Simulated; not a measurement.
## Insertion of a multiple bond into an element–hydrogen or element–carbon bond (the π bond opens)

Start structure (CH₄BF₂N, closed shell), relaxed at PBE0-D4/def2-TZVP:

B1  (-0.564, -1.050, 0.227)
H2  (0.511, -1.622, 0.200)
F3  (-1.428, -1.380, -0.794)
F4  (-1.181, -1.024, 1.459)
N5  (-0.206, 0.534, -0.062)
C6  (0.947, 0.997, -0.261)
H7  (-0.986, 1.187, -0.079)
H8  (1.122, 2.054, -0.447)
H9  (1.784, 0.304, -0.243)
(Å)

The step: BHF₂ ([F][BH][F]) + CH₃N ([CH2][NH]) → CH₄BF₂N ([CH3][NH][B]([F])[F]); bonds formed: H2–C6; dative contacts that become bonds: B1–N5; bonds broken: B1–H2. Computed with an electronic-structure code (basis: def2-TZVPP and def2-QZVPP); correlated methods freeze the cores. Extrapolation: Hartree–Fock as exp(−7.88 √X), correlation as X^−2.97. Energies below are by CCSD(T) at an estimated basis limit (MP2 extrapolated from triple and quadruple zeta, plus CCSD(T) − MP2 in triple zeta).

(1) What are the electronic barrier and the energy of the step, from the start structure to the end structure? (An estimate is asked for; the value comes from the calculation.)

The T1 diagnostic stays at or below 0.016.

Results:

(1) Computed: Barrier 156.3 kJ/mol; step energy -164.7 kJ/mol (downhill); reverse barrier, their difference, 321.0 kJ/mol. Barrier and step energy count from the start structure, the reverse barrier from the end structure.

The saddle point: One imaginary mode of 560i cm⁻¹.
| pair | start (Å) | saddle (Å) | end (Å) |
| --- | --- | --- | --- |
| B1–N5 | 1.65 | 1.69 | 1.39 |
| H2–C6 | 2.70 | 1.84 | 1.09 |
| B1–H2 | 1.22 | 1.28 | 2.62 |

Zero-point energy (harmonic, PBE0-D4): ZPE is 164.6 kJ/mol at the start and 159.6 kJ/mol at the saddle, so the barrier goes from 156.3 to 151.2 kJ/mol.

Labels in which every atom is bracketed show which atoms are joined, not bond orders.

For scale, one of the runs: CCSD(T)/def2-TZVPP, 211 basis functions (an equivalent command: `dft run in.yaml --threads 4`). Time: 77 s of wall clock on 4 CPU threads; the host was shared. Peak host memory: 3.3 GiB.
